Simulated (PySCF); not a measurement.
Precursor series Zr OCH3-H. All species are isolated molecules in the gas phase. One relaxed conformer stands for each flexible species; it need not be the lowest.

Level of theory: PySCF with PBE-D3(BJ)/def2-TZVP // BP86-D3(BJ)/def2-SVP. 

| species | HOMO (eV) | HOMO–LUMO gap (eV) | charge on the central atom (Mulliken) (e) |
|---|---|---|---|
| 0 of 4 OCH3 replaced by H ([Zr(OCH3)4]) | -6.01 | 5.47 | 1.51 |
| 1 of 4 OCH3 replaced by H ([Zr(OCH3)3(H)]) | -6.06 | 5.03 | 1.23 |
| 2 of 4 OCH3 replaced by H | -6.10 | 3.99 | 1.01 |
| 3 of 4 OCH3 replaced by H ([Zr(OCH3)(H)3]) | -6.54 | 3.98 | 0.81 |
| 4 of 4 OCH3 replaced by H ([Zr(H)4]) | -7.20 | 3.69 | 0.67 |
